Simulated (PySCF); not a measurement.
The PySCF input:
```python
from pyscf import gto, scf, dft, solvent

mol = gto.M(
    atom='''
C     0.63247678    1.00549904   -0.40434243
C    -0.64758030    1.06107182   -0.07148220
C    -1.05207362   -0.33036410    0.36090121
C     0.21810207   -1.11111415    0.19911263
C     1.19508834   -0.30933061   -0.25098041
H    -1.32268032    1.89341165   -0.08241413
H    -1.40418739   -0.33547311    1.39418448
H    -1.85338050   -0.72164903   -0.26877166
H     0.28980939   -2.16028924    0.42338536
H     2.21435925   -0.57057233   -0.46563683
''',
    basis='6-31g',
    spin=1,
    verbose=4,
)

mf = dft.UKS(mol)
mf.xc = 'm062x'
mf = mf.PCM()
mf.with_solvent.method = 'IEF-PCM'
mf.with_solvent.eps = 35.688
mf.with_solvent.vdw_scale = 1.4
mf.kernel()
```

**Question.** What does this run give for the dipole moment, HOMO energy, number of basis functions?

**Answer.** 
```yaml
dipole_moment: 1.62 D
HOMO energy: -7.44 eV
number_of_basis_functions: 55
```

These values belong to the state on which the SCF converged, which isn't shown to be the lowest.

**Question.** Roughly what does it cost on one core?

**Answer.** about 50 core-seconds (a rough figure).
